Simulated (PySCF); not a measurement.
Isomers of C8H11P, one GFN2-xTB conformer each. Single-point energies are computed at PBE0/pcSseg-1 (PySCF, gas phase, no added dispersion term), electronic only.

```tsv
SMILES	GFN2-xTB relative energy (kcal/mol)
CPc1ccc(C)cc1	0.0
CC(C)c1cccpc1	6.1
CC(C)c1ccccp1	5.8
C=Cc1[pH]ccc1CC	29.1
C=Cc1c[pH]c(C)c1C	28.2
CP(C)c1ccccc1	4.0
C#CP=C=C(C)C(C)C	77.0
```

Conformers: `[CH3:1][PH:2][c:3]1[cH:4][cH:5][c:6]([CH3:7])[cH:8][cH:9]1` with C1–P2–C3–C4 104°; `[CH3:1][CH:2]([CH3:3])[c:4]1[cH:5][cH:6][cH:7][p:8][cH:9]1` with C1–C2–C4–C5 118°; `[CH3:1][CH:2]([CH3:3])[c:4]1[cH:5][cH:6][cH:7][cH:8][p:9]1` with C1–C2–C4–C5 -120°; `[CH2:1]=[CH:2][c:3]1[pH:4][cH:5][cH:6][c:7]1[CH2:8][CH3:9]` with C1–C2–C3–P4 -6°, C6–C7–C8–C9 99°; `[CH2:1]=[CH:2][c:3]1[cH:4][pH:5][c:6]([CH3:7])[c:8]1[CH3:9]` with C1–C2–C3–C4 -21°; `[CH3:1][P:2]([CH3:3])[c:4]1[cH:5][cH:6][cH:7][cH:8][cH:9]1` with C1–P2–C4–C5 -63°; `[CH:1]#[C:2][P:3]=[C:4]=[C:5]([CH3:6])[CH:7]([CH3:8])[CH3:9]` with C4–C5–C7–C8 -75°.

Problem. What does PBE0/pcSseg-1 give for the same structures?

Solution. 
```
           SMILES  PBE0/pcSseg-1 E (Eh)  PBE0/pcSseg-1 (kcal/mol)  GFN2-xTB (kcal/mol)  point group
    CP(C)c1ccccc1            -652.26627                       0.0                  4.0           C1
    CPc1ccc(C)cc1            -652.26376                       1.6                  0.0           C1
    CC(C)c1cccpc1            -652.25774                       5.3                  6.1           Cs
    CC(C)c1ccccp1            -652.25619                       6.3                  5.8      near Cs
  C=Cc1[pH]ccc1CC            -652.21237                      33.8                 29.1           C1
C=Cc1c[pH]c(C)c1C            -652.21232                      33.9                 28.2           C1
 C#CP=C=C(C)C(C)C            -652.13320                      83.5                 77.0           C1
```

GFN2-xTB puts CPc1ccc(C)cc1 lowest instead; measured from each level's own lowest isomer, the values differ by up to 6.5 kcal/mol (C#CP=C=C(C)C(C)C: 77.0 against 83.5). As drawn, the lowest has an aromatic ring, which the highest lacks; the highest has a C≡C bond, cumulated double bonds and a C=C bond outside aromatic rings, which the lowest lacks. Neighbours under 2.5 kcal/mol apart (CP(C)c1ccccc1 and CPc1ccc(C)cc1; CC(C)c1cccpc1 and CC(C)c1ccccp1; C=Cc1[pH]ccc1CC and C=Cc1c[pH]c(C)c1C) can change places with a better method, another conformer or zero-point energy.

Problem. Which frontier levels, dipoles and rotational constants go with these structures?

Solution. 
```json
{"SMILES": "CP(C)c1ccccc1", "HOMO (eV, PBE0/pcSseg-1)": "-6.31", "LUMO (eV)": "-0.37", "dipole (D)": "1.26", "A, B, C (MHz)": "2880, 951.0, 776.6"}
{"SMILES": "CPc1ccc(C)cc1", "HOMO (eV, PBE0/pcSseg-1)": "-6.46", "LUMO (eV)": "-0.35", "dipole (D)": "1.58", "A, B, C (MHz)": "3818, 734.5, 676.6"}
{"SMILES": "CC(C)c1cccpc1", "HOMO (eV, PBE0/pcSseg-1)": "-7.05", "LUMO (eV)": "-1.37", "dipole (D)": "2.01", "A, B, C (MHz)": "2615, 930.3, 804.3"}
{"SMILES": "CC(C)c1ccccp1", "HOMO (eV, PBE0/pcSseg-1)": "-6.92", "LUMO (eV)": "-1.42", "dipole (D)": "1.46", "A, B, C (MHz)": "2610, 1037, 881.1"}
{"SMILES": "C=Cc1[pH]ccc1CC", "HOMO (eV, PBE0/pcSseg-1)": "-6.06", "LUMO (eV)": "-1.52", "dipole (D)": "1.23", "A, B, C (MHz)": "1702, 1343, 808.9"}
{"SMILES": "C=Cc1c[pH]c(C)c1C", "HOMO (eV, PBE0/pcSseg-1)": "-6.11", "LUMO (eV)": "-1.32", "dipole (D)": "1.27", "A, B, C (MHz)": "2183, 1119, 753.5"}
{"SMILES": "C#CP=C=C(C)C(C)C", "HOMO (eV, PBE0/pcSseg-1)": "-6.87", "LUMO (eV)": "-1.61", "dipole (D)": "2.41", "A, B, C (MHz)": "1894, 800.9, 767.8"}
```

Timing: 7 timed runs behind this (PBE0/pcSseg-1 NMR shielding; inputs of 20 atoms) needed 38 to 87 s of wall time each (median 45 s), on one thread of various Arm Neoverse and Intel Xeon processors. The hosts were shared with other jobs.
